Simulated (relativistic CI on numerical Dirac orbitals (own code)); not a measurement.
Fm⁷²⁺: sensitivity of the levels to the model

Base calculation: Dirac-Coulomb-Breit CI, orbitals from a KLI potential per configuration, QED by a radiative potential, unscaled Slater integrals.

Configurations in the expansion (outside the closed core [Ne]): 3s2 3p6 3d10, 3s2 3p6 3d9 4s, 3s2 3p6 3d9 4p, 3s2 3p6 3d9 4d, 3s2 3p5 3d10 4s, 3s2 3p6 3d9 4f, 3s2 3p6 3d8 4s2, 3s2 3p5 3d10 4p, 3s2 3p6 3d8 4s 4p, 3s2 3p5 3d10 4d, 3s2 3p6 3d9 5s, 3s2 3p6 3d8 4s 4d, 3s2 3p6 3d8 4p2, 3s2 3p5 3d10 4f, 3s 3p6 3d10 4s, 3s2 3p5 3d9 4s2. Levels of other configurations are missing.

Variants: (1) one mean potential for all configurations; (2) non-relativistic limit. Shifts of the energy above 3s2 3p6 3d10 1S_0, in eV, for the lowest level and the first level of each name with at least 55 % of one term (blank where a level changes its place among those of its configuration and J or its character, or is not in the variant):

```csv
Level,Base,Δ(1),Δ(2)
3s2 3p6 3d10 1S_0,0.00,0.00,0.00
3s2 3p6 3d9 4s 3D_3,3216.50,-1.80,+744.51
3s2 3p6 3d9 4s 1D_2,3219.65,-1.79,
3s2 3p6 3d9 4s 3D_1,3496.69,-1.69,+464.33
3s2 3p6 3d9 4s 3D_2,3498.41,-1.69,
3s2 3p6 3d9 4p 3F°_2,3665.03,-1.78,+423.20
3s2 3p6 3d9 4p 3F°_4,3902.59,-1.83,+185.64
3s2 3p6 3d9 4p 1P°_1,3906.60,-1.82,+190.28
3s2 3p6 3d9 4p 3D°_3,3910.67,-1.81,
3s2 3p5 3d10 4s 3P°_2,4081.80,-2.35,+415.69
3s2 3p5 3d10 4s 1P°_1,4087.45,-2.34,
3s2 3p6 3d9 4p 3P°_0,4178.51,-1.68,-95.75
3s2 3p6 3d9 4d 1P_1,4235.66,-2.00,+67.29
3s2 3p6 3d9 4d 3G_5,4238.42,-1.99,+63.64
```

At this charge energies of transitions that change n are usually good to better than 1 %, and those within a shell (Δn = 0) to a few per cent.

Ionisation energy from the two ground configurations alone: base 9194.99 eV. The NIST ASD value (theoretical) is 9200 eV.

LS names give the leading component of a level, which can be under half, so a name can repeat, a term be missing and a line seem to break the LS rules.

Cost: 3 timed runs behind this needed 0.51 to 1.2 s of wall time each, on one thread (processor not recorded).
